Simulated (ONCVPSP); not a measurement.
**Plane-wave convergence, ONCV potential for Ra (Z = 88)**

```
Element                 : Ra (Z = 88)
Generator               : ONCVPSP 4.0.1
Type                    : optimised norm-conserving Vanderbilt (ONCV)
Functional              : PBEsol
Relativity              : scalar-relativistic
Frozen core             : [Xe] 4f14 5d10
Valence charge          : 10
Reference configuration : 6s2 6p6 7s1.5 7p0.5
Partial waves           : 6s+7s: rc 2.90 bohr, ncon 4, nbas 7, qcut 3.6 1/bohr, 2 projectors; 6p+7p: rc 4.00 bohr, ncon 4, nbas 7, qcut 3.9 1/bohr, 2 projectors; d scattering state at 0.11 Ha: rc 3.85 bohr, ncon 4, nbas 8, qcut 2.5 1/bohr, 2 projectors, debl 1.6 Ha
Local potential         : polynomial inside 2.75 bohr (lpopt 5, dvloc0 3 Ha)
Core correction         : Teter function, fcfact 2, rcfact 1.15
```

In the d channel the program set the typed energies aside and used 0.050, 1.650 Ha.

Task: For each optimised wave give the share of its norm inside rc, the residual kinetic energy above qcut (Ha) and the cutoffs (Ha) for errors of 10, 1, 0.1 and 0.01 mHa per electron.

Result:

```json
{"wave": "6s", "norm inside rc": "0.975", "residual KE": "3.7e-05", "10 mHa": "1.7", "1 mHa": "4.6", "0.1 mHa": "5.9", "0.01 mHa": "12.9"}
{"wave": "7s", "norm inside rc": "0.104", "residual KE": "8.9e-05", "10 mHa": "1.6", "1 mHa": "4.7", "0.1 mHa": "6.7", "0.01 mHa": "16.5"}
{"wave": "6p", "norm inside rc": "0.984", "residual KE": "3.7e-09", "10 mHa": "2.8", "1 mHa": "3.9", "0.1 mHa": "4.8", "0.01 mHa": "5.6"}
{"wave": "7p", "norm inside rc": "0.094", "residual KE": "1.4e-08", "10 mHa": "1.8", "1 mHa": "2.9", "0.1 mHa": "3.8", "0.01 mHa": "4.6"}
{"wave": "d projector 1", "norm inside rc": "0.130", "residual KE": "2.1e-04", "10 mHa": "1.6", "1 mHa": "2.5", "0.1 mHa": "4.2", "0.01 mHa": "13.5"}
{"wave": "d projector 2", "norm inside rc": "0.252", "residual KE": "3.3e-02", "10 mHa": "3.6", "1 mHa": "6.7", "0.1 mHa": "18.0", "0.01 mHa": "20.8"}
```

The occupied waves need 4.7 Ha and 6.7 Ha for 1 and 0.1 mHa.

Run time: the ONCVPSP run behind this took 8.3 s on one thread (processor not recorded).
